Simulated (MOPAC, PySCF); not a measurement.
Precursor series Ti F-CH3. Gas-phase values, no solvent. One relaxed conformer stands for each flexible species; it need not be the lowest.

Quantity: redistribution energy (mixed species minus the weighted end members), in eV. Semi-empirical values (MOPAC) are differences of heats of formation.

Level 1: BP86/6-31G* (LANL2DZ on Ti) // BP86-D3(BJ)/def2-SVP (PySCF)
Level 2: M06-2X/6-31G* (LANL2DZ on Ti) // BP86-D3(BJ)/def2-SVP (PySCF)
Level 3: SVWN5/6-31G* (LANL2DZ on Ti) // BP86-D3(BJ)/def2-SVP (PySCF)
Level 4: PM6 // BP86-D3(BJ)/def2-SVP (MOPAC)

```json
[
 {"species": "3 of 4 F replaced by CH3: [Ti(F)(CH3)3]", "level 1": "-0.263", "level 2": "…", "level 3": "-0.275", "level 4": "…"},
 {"species": "1 of 4 F replaced by CH3: [Ti(F)3(CH3)]", "level 1": "-0.317", "level 2": "-0.404", "level 3": "-0.334", "level 4": "-0.210"},
 {"species": "2 of 4 F replaced by CH3: [Ti(F)2(CH3)2]", "level 1": "-0.386", "level 2": "-0.48", "level 3": "-0.406", "level 4": "…"}
]
```

Some entries are withheld; supply them.


- 3 of 4 F replaced by CH3: [Ti(F)(CH3)3], level 2: -0.329
- 3 of 4 F replaced by CH3: [Ti(F)(CH3)3], level 4: -0.230
- 2 of 4 F replaced by CH3: [Ti(F)2(CH3)2], level 4: -0.294
